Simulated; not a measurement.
All-electron atom: Au2+ in [Xe] 4f14 5d8 6d1 (not the ground configuration). All-electron calculation, Dirac Kohn-Sham, PBEsol, spin-unpolarised, spherical densities, point nucleus; open shells fill j = l - 1/2 first. Program: a radial shooting solver on a logarithmic mesh with Libxc functionals.

Unscreened Slater integrals over Kohn-Sham orbitals (cm^-1). Large and small components are both included. Empty in this configuration: 6d5/2.

integral          value
F0(6d3/2,6d3/2)   43719
F2(6d3/2,6d3/2)   24045
F0(6d3/2,5d5/2)   55492
F2(6d3/2,5d5/2)   11419
G2(6d3/2,5d5/2)  3177.2
G4(6d3/2,5d5/2)  2600.6
F0(6d3/2,5d3/2)   55642
F2(6d3/2,5d3/2)   11065
G0(6d3/2,5d3/2)  2539.9
G2(6d3/2,5d3/2)  3156.4
F0(6d3/2,5p3/2)   56729
F2(6d3/2,5p3/2)  8710.3
G1(6d3/2,5p3/2)  4463.8
G3(6d3/2,5p3/2)  3144.2
F0(6d3/2,6d5/2)   43333
F2(6d3/2,6d5/2)   23836
G2(6d3/2,6d5/2)   23816
G4(6d3/2,6d5/2)   16180
F0(5d5/2,5d5/2)  135690
F2(5d5/2,5d5/2)   70775
F4(5d5/2,5d5/2)   47012
F0(5d5/2,5d3/2)  137830
F2(5d5/2,5d3/2)   71842
G2(5d5/2,5d3/2)   71745
G4(5d5/2,5d3/2)   47680
F0(5d5/2,5p3/2)  153150
F2(5d5/2,5p3/2)   76674
G1(5d5/2,5p3/2)   93225
G3(5d5/2,5p3/2)   57775
F0(5d5/2,6d5/2)   54638
F2(5d5/2,6d5/2)   11068
F4(5d5/2,6d5/2)  4689.1
G0(5d5/2,6d5/2)  2584.2
G2(5d5/2,6d5/2)  3213.4
G4(5d5/2,6d5/2)  2606.7
F0(5d3/2,5d3/2)  140080
F2(5d3/2,5d3/2)   73088
F0(5d3/2,5p3/2)  156390
F2(5d3/2,5p3/2)   79331
G1(5d3/2,5p3/2)   97967
G3(5d3/2,5p3/2)   60725
F0(5d3/2,6d5/2)   54786
F2(5d3/2,6d5/2)   10736
G2(5d3/2,6d5/2)  3218.7
G4(5d3/2,6d5/2)  2585.4
F0(5p3/2,5p3/2)  180870
F2(5p3/2,5p3/2)   97488
F0(5p3/2,6d5/2)   55868
F2(5p3/2,6d5/2)  8532.6
G1(5p3/2,6d5/2)  4694.8
G3(5p3/2,6d5/2)  3256.0
F0(6d5/2,6d5/2)   42962
F2(6d5/2,6d5/2)   23657
F4(6d5/2,6d5/2)   16084

Time and hardware: the run behind this took 0.26 s on one thread (processor not recorded).
